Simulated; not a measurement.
Relaxation of C$_{2}$H$_{7}$AsBF (12 atoms, charge 0, multiplicity 1), to a largest force component of 0.015 eV/Å in at most 40 steps.

Computed with RKS PBE0-D4/def2-SVP.

```xyz
12
Properties=species:S:1:pos:R:3
B -0.746 1.345 -0.208
C 0.110 0.077 -0.215
C 0.790 -0.078 1.115
F 1.131 0.191 -1.224
As -1.030 -1.499 -0.574
H -1.675 1.521 0.559
H -0.567 2.253 -1.000
H 1.516 0.813 1.323
H 1.462 -0.974 1.155
H 0.088 -0.177 1.978
H -1.219 -1.124 -2.046
H 0.218 -2.405 -0.829
```

**Question.** Where does it end, and by what steps?

**Answer.** The run converged. After 23 steps the energy has fallen by 0.493 eV; H12 moved furthest, 1.61 Å.

```tsv
step	energy less start (eV)	largest force component (eV/Å)	accepted
0	0.0000	1.863	yes
1	-0.1713	0.862	yes
2	-0.2165	0.369	yes
3	-0.2316	0.252	yes
4	-0.2602	0.210	yes
5	-0.2807	0.269	yes
6	-0.2973	0.200	yes
7	-0.3067	0.253	yes
8	-0.3184	0.283	yes
9	-0.3321	0.481	yes
10	-0.3507	0.920	yes
11	-0.3895	0.947	yes
12	-0.4322	0.301	yes
13	-0.4692	0.187	yes
14	-0.4779	0.297	yes
15	-0.3938	0.985	no
16	-0.4892	0.141	yes
17	-0.4900	0.179	yes
18	-0.4917	0.064	yes
19	-0.4920	0.056	yes
20	-0.4925	0.045	yes
21	-0.4926	0.044	yes
22	-0.4928	0.032	yes
23	-0.4928	0.007	yes
```

```xyz
12
Properties=species:S:1:pos:R:3
B -0.690 0.967 -0.556
C 0.471 0.081 -0.069
C 0.880 -0.027 1.377
F 1.589 0.033 -0.865
As -0.722 -1.525 -0.626
H -1.562 1.255 0.230
H -0.688 1.400 -1.681
H 1.465 0.864 1.654
H 1.504 -0.915 1.558
H -0.001 -0.072 2.032
H -1.938 -0.639 -0.956
H -0.229 -1.477 -2.064
```

Whether the end is a true minimum wasn't checked by a vibrational analysis.

Time of the run: 3.1 min on 2 CPU threads of a shared host.
